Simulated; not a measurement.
Consider the substitution at a C–O bond: `CO[SiH2]B(O)F` + `B1[NH][AlH][SiH2]1` → `C[N]1B[SiH2][AlH]1` + `O[SiH2]B(O)F`.

Computed with an electronic-structure code on PBE0-D4/def2-TZVP structures; ΔE is electronic, products minus reactants. CBS: MP2 limit from def2 TZ/QZ plus the TZ coupled-cluster correction, frozen cores. DFT in def2-TZVPP. B3LYP here is the variant with VWN-RPA as its local correlation; programs differ in this. One conformer a species, not always the lowest.

(1) Is it downhill or uphill in electronic energy at CCSD(T)/CBS, and by how much? (Best estimate.)

(2) What do these levels give: PBE-D4, PBE0-D4, B3LYP-D4, PBE, r2SCAN, HF/def2-QZVPP? (An estimate is asked.)

Largest T1 diagnostic among the species: 0.015.

Results:

(1) The calculation gave: Downhill: ΔE = -0.16 eV.

(2) Computed: PBE-D4 -0.16, PBE0-D4 -0.16, B3LYP-D4 -0.12, PBE -0.15, r2SCAN -0.13, HF/def2-QZVPP -0.06 eV.

In def2-TZVPP, CCSD(T) changes the Hartree–Fock value by −0.09 eV (the triples alone add −0.01 eV) and MP2 changes it by −0.14 eV.

Wall-clock times of runs on species here (9 to 12 atoms): PBE-D4/def2-TZVPP single point (4 runs), 1.7 to 3.2 s each; CCSD(T)/def2-TZVPP single point (4 runs), 22 s to 6 min each. They ran on 2 to 4 threads of various Arm Neoverse and Intel Xeon processors. The hosts were shared, and the program was a development build.
